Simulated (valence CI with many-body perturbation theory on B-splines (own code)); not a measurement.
E1 transitions of Fr⁸¹⁺

Method: relativistic CI+MBPT: four valence electrons over a frozen Dirac-Fock core [He], a basis of 11 s, 11 p, 9 d, 7 f, 5 g, 2 h, 1 i functions for each j, with the one-electron correlation potential Σ1, the two-electron term Σ2, the three-electron term Σ3, Breit, model QED; selected CI, second order for the rest (own B-spline code, finite nucleus).

No measured spectrum was set against this ion. As an estimate, large intervals hold to a few tenths of a per cent, small ones and those within an open d or f shell to about a per cent. Among the levels kept, up to 280 cm⁻¹ of a level comes from second order outside the variational space, and about a tenth of that is noise between levels of different J, which matters for small intervals.

Lines 151 to 200 of 257 in falling wavelength, among levels below 20074 eV, chosen from the strongest by gf and those to the six lowest levels. Wavelengths and rates use the calculated energies. Electric multipoles are in the length gauge, E1 and E2 with the static RPA response of the core. Weak lines are less certain than strong ones. Lines between different terms over intervals too small for the method are left out, as are lines whose strength nearly cancels. The highest levels of a list are the least certain.

Levels are named by their leading jj configuration (3d3/2^4 stands for four electrons in 3d with j = 3/2), which in mixed levels can hold well under half, so a name can repeat and another be missing. Letters in brackets count levels of one name in rising energy.

```tsv
λ vac (nm)	Upper	Lower	A (s⁻¹)	log gf	Branch %
0.09061	(2s 2p1/2^2 3d5/2) J=3	(2s 2p1/2^2 2p3/2) J=2	2.99e+15	0.41	100.0
0.09060	(2s^2 2p3/2 3d5/2) J=1	(2s^2 2p3/2^2) J=0	2.96e+15	0.04	90.9
0.09055	(2s 2p1/2 2p3/2 3p3/2) J=2 [a]	(2s^2 2p3/2^2) J=2	6.13e+13	-1.42	10.5
0.09053	(2s^2 2p1/2 3d5/2) J=2	(2s^2 2p1/2 2p3/2) J=2	2.94e+14	-0.74	10.2
0.09049	(2s^2 2p1/2 3d5/2) J=3	(2s^2 2p1/2 2p3/2) J=2	2.99e+15	0.41	100.0
0.09048	(2s 2p1/2^2 3d5/2) J=2	(2s 2p1/2^2 2p3/2) J=2	2.55e+14	-0.81	8.6
0.09041	(2s^2 2p1/2 3d5/2) J=2	(2s^2 2p1/2 2p3/2) J=1	2.58e+15	0.20	89.7
0.09036	(2s 2p1/2 2p3/2 3p3/2) J=2 [b]	(2s^2 2p3/2^2) J=2	3.59e+14	-0.66	45.7
0.09029	(2s^2 2p3/2 3d5/2) J=2	(2s^2 2p3/2^2) J=2	1.78e+15	0.04	90.8
0.09027	(2s 2p1/2 2p3/2 3p3/2) J=3 [b]	(2s^2 2p3/2^2) J=2	1.03e+15	-0.05	70.4
0.09023	(2s 2p1/2 2p3/2 3p3/2) J=1 [b]	(2s^2 2p3/2^2) J=2	3.14e+12	-2.94	0.3
0.09017	(2s^2 2p3/2 3d5/2) J=3	(2s^2 2p3/2^2) J=2	3.85e+15	0.52	96.8
0.09013	(2s 2p1/2^2 3p3/2) J=2	(2s^2 2p1/2 2p3/2) J=2	1.81e+13	-1.96	9.0
0.09007	(2s^2 2p3/2 3d5/2) J=1	(2s^2 2p3/2^2) J=2	2.74e+14	-1.00	8.4
0.09002	(2s 2p1/2^2 3p3/2) J=2	(2s^2 2p1/2 2p3/2) J=1	1.71e+14	-0.98	85.4
0.08979	(2s 2p1/2 2p3/2 3p3/2) J=2 [c]	(2s^2 2p3/2^2) J=2	2.23e+12	-2.87	0.4
0.08977	(2s 2p1/2 2p3/2 3p3/2) J=3 [c]	(2s^2 2p3/2^2) J=2	9.60e+13	-1.09	17.9
0.08963	(2s 2p1/2 2p3/2 3p3/2) J=2 [d]	(2s^2 2p3/2^2) J=2	1.87e+13	-1.95	4.1
0.08962	(2s 2p1/2 2p3/2 3p3/2) J=1 [c]	(2s^2 2p3/2^2) J=2	1.98e+12	-3.14	0.4
0.08957	(2s 2p1/2 2p3/2 3p3/2) J=1 [d]	(2s^2 2p3/2^2) J=2	5.18e+12	-2.73	3.4
0.08213	(2s^2 2p3/2 3p1/2) J=2	(2s 2p1/2^2 2p3/2) J=1	2.71e+12	-2.86	16.3
0.08154	(2s^2 2p3/2 3p1/2) J=1	(2s 2p1/2^2 2p3/2) J=2	2.41e+12	-3.14	13.2
0.08105	(2s 2p1/2 2p3/2 3s) J=2 [b]	(2s 2p1/2^2 2p3/2) J=1	1.34e+13	-2.18	1.9
0.08087	(2s 2p1/2 2p3/2 3s) J=2 [a]	(2s 2p1/2^2 2p3/2) J=2	6.49e+13	-1.50	19.0
0.08068	(2s 2p1/2 2p3/2 3s) J=1 [a]	(2s 2p1/2^2 2p3/2) J=2	9.16e+13	-1.57	12.7
0.08067	(2s 2p1/2 2p3/2 3s) J=0	(2s 2p1/2^2 2p3/2) J=1	1.12e+14	-1.96	13.6
0.08067	(2s 2p1/2 2p3/2 3s) J=1 [b]	(2s 2p1/2^2 2p3/2) J=1	9.71e+13	-1.55	12.2
0.08065	(2s 2p1/2 2p3/2 3s) J=3	(2s 2p1/2^2 2p3/2) J=2	1.14e+14	-1.11	29.4
0.08062	(2s 2p1/2 2p3/2 3s) J=1 [c]	(2s 2p1/2^2 2p3/2) J=1	1.94e+13	-2.25	5.3
0.08061	(2s 2p1/2 2p3/2 3s) J=2 [c]	(2s 2p1/2^2 2p3/2) J=1	8.52e+13	-1.38	20.3
0.08053	(2s^2 2p1/2 3s) J=1	(2s^2 2p1/2^2) J=0	1.03e+14	-1.52	16.1
0.08047	(2s 2p1/2 2p3/2 3s) J=2 [b]	(2s 2p1/2^2 2p3/2) J=2	4.64e+13	-1.65	6.7
0.08026	(2s^2 2p3/2 3s) J=2	(2s^2 2p1/2 2p3/2) J=2	6.85e+13	-1.48	16.9
0.08020	(2s^2 2p3/2 3s) J=1	(2s^2 2p1/2 2p3/2) J=2	1.10e+14	-1.50	14.2
0.08017	(2s^2 2p3/2 3s) J=2	(2s^2 2p1/2 2p3/2) J=1	6.10e+13	-1.53	15.1
0.08011	(2s^2 2p3/2 3s) J=1	(2s^2 2p1/2 2p3/2) J=1	2.58e+13	-2.13	3.3
0.07831	(2s 2p1/2 2p3/2 3p1/2) J=1 [a]	(2s^2 2p1/2 2p3/2) J=2	1.00e+14	-1.56	25.6
0.07822	(2s 2p1/2 2p3/2 3p1/2) J=1 [a]	(2s^2 2p1/2 2p3/2) J=1	2.85e+14	-1.11	72.8
0.07816	(2s 2p1/2 2p3/2 3p1/2) J=2 [a]	(2s^2 2p1/2 2p3/2) J=1	7.13e+14	-0.49	98.9
0.07812	(2p1/2^2 2p3/2 3p1/2) J=1	(2s 2p1/2^2 2p3/2) J=1	2.79e+14	-1.12	16.2
0.07812	(2p1/2^2 2p3/2 3p1/2) J=2	(2s 2p1/2^2 2p3/2) J=1	8.13e+14	-0.43	47.6
0.07809	(2s 2p1/2 2p3/2 3p1/2) J=3	(2s^2 2p1/2 2p3/2) J=2	1.02e+15	-0.18	99.3
0.07803	(2s 2p1/2^2 3p1/2) J=1	(2s^2 2p1/2^2) J=0	1.08e+15	-0.53	99.2
0.07782	(2s 2p1/2 2p3/2 3p1/2) J=2 [b]	(2s^2 2p1/2 2p3/2) J=2	6.02e+14	-0.56	83.7
0.07774	(2s 2p1/2 2p3/2 3p1/2) J=2 [b]	(2s^2 2p1/2 2p3/2) J=1	1.08e+14	-1.31	15.0
0.07763	(2s 2p1/2 2p3/2 3p1/2) J=1 [b]	(2s^2 2p1/2 2p3/2) J=2	2.95e+14	-1.10	29.4
0.07762	(2s 2p1/2 2p3/2 3p1/2) J=2 [c]	(2s^2 2p1/2 2p3/2) J=2	4.11e+14	-0.73	62.7
0.07760	(2s^2 2p3/2 3p3/2) J=1	(2s 2p1/2^2 2p3/2) J=1	7.70e+12	-2.68	28.3
0.07758	(2p1/2^2 2p3/2 3p1/2) J=1	(2s 2p1/2^2 2p3/2) J=2	1.38e+15	-0.43	80.6
0.07758	(2p1/2^2 2p3/2 3p1/2) J=2	(2s 2p1/2^2 2p3/2) J=2	8.40e+14	-0.42	49.2
```

Timing: the run behind this needed 3.3 min on one thread of Arm Neoverse V2. The host was shared with other jobs, which can slow a run.
